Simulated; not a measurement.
Fractional charge and spin in the 6p shell of curium: the spin-up occupation runs from 2 to 3 and the spin-down occupation from 2 to 3; the fullest corner is Cm+, [Hg] 5f(up 3.5, down 3.5) 7s2 6p(up 3, down 3). Calculated with a radial shooting solver on a logarithmic mesh with Libxc functionals: scalar-relativistic Kohn-Sham, LDA (Slater exchange, Perdew-Wang correlation), spin-polarised, spherical densities, finite nucleus; Fermi nuclear charge, rms radius of each element as measured or else 0.836 A^(1/3) + 0.57 fm. Energy (eV) above the fullest corner. The planes named below are the two flat planes that join the four corners, with an edge along up + down = one added electron.

down \ up,2,2.25,2.5,2.75,3
2,90.450,76.548,63.386,50.956,39.247
2.25,76.548,63.427,51.037,39.367,28.406
2.5,63.386,51.037,39.406,28.485,18.260
2.75,50.956,39.367,28.485,18.298,8.795
3,39.247,28.406,18.260,8.795,0.000

Corners above the fullest one (they belong to Cm2+ and the next ion): (up 3, down 2) 39.247 eV, (up 2, down 3) 39.247 eV, (up 2, down 2) 90.450 eV. With half an added electron in each spin the energy lies 0.159 eV from the planes, and with half an added electron in spin up alone -1.463 eV. The planes are only a guide here: the flat-plane condition holds for ground states with one frontier orbital, while this shell lies below other occupied shells, so the corners above the fullest one are inner-hole states and not the ground states of those ions.

Time and hardware: 15 timed runs behind this took 0.73 to 9 s of wall time each (median 0.81 s), on one thread (processor not recorded).
